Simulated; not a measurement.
Values are calculated unless marked as measured or tabulated.
All-electron atom: Mt I in [Rn] 5f14 6d7 7s2 (a chosen configuration; the ground configuration is not known).

Level of theory: non-relativistic Kohn-Sham, BLYP, spin-polarised, spherical densities, point nucleus; open shells are filled with parallel spins first (spin-orbit coupling, left out, can overturn this in heavy ions); relativity is left out, which matters for an element this heavy (a radial shooting solver on a logarithmic mesh with Libxc functionals).

Energy parts (hartree):
total: -38390.5342
kinetic: 38385.2113
electron-nucleus: -91033.2091
Hartree: 14833.4542
exchange-correlation: -575.9905

Orbitals (lengths in bohr, moments of r in powers of bohr; r(90%) holds 90 % of the orbital's charge):
orbital  occ.  eigenvalue (hartree)  r(90%)
1s up       1             -5250.268  0.0246
1s down     1             -5250.268  0.0246
2s up       1             -942.6098  0.0881
2s down     1             -942.6055  0.0881
2p up       3             -917.1425  0.0781
2p down     3             -917.1391  0.0781
3s up       1             -251.4100   0.206
3s down     1             -251.4083   0.206
3p up       3             -238.4658   0.198
3p down     3             -238.4643   0.198
3d up       5             -214.2538   0.177
3d down     5             -214.2512   0.177
4s up       1             -69.59182   0.416
4s down     1             -69.58939   0.416
4p up       3             -63.25773   0.416
4p down     3             -63.25507   0.416
4d up       5             -51.35069   0.413
4d down     5             -51.34742   0.413
4f up       7             -34.58538   0.395
4f down     7             -34.58226   0.395
5s up       1             -16.41750   0.811
5s down     1             -16.41150   0.811
5p up       3             -13.68837   0.838
5p down     3             -13.68242   0.838
5d up       5              -8.74873   0.907
5d down     5              -8.74230   0.907
5f up       7              -2.52447    1.12
5f down     7              -2.51346    1.11
6s up       1              -2.49587    1.76
6s down     1              -2.44810    1.75
6p up       3              -1.64127    1.95
6p down     3              -1.58800    1.95
6d up       5              -0.35926    2.81
6d down     2              -0.30460    2.90
7s up       1              -0.17558    5.24
7s down     1              -0.15902    5.45

The highest occupied level is 7s down at -4.327 eV. Spin moment in Bohr magnetons: 3. Virial ratio -V/T = 2.00014.

Cost: the calculation behind this took 0.27 s of wall time on one thread of Arm Neoverse V2. The host was shared, so the time is rough.
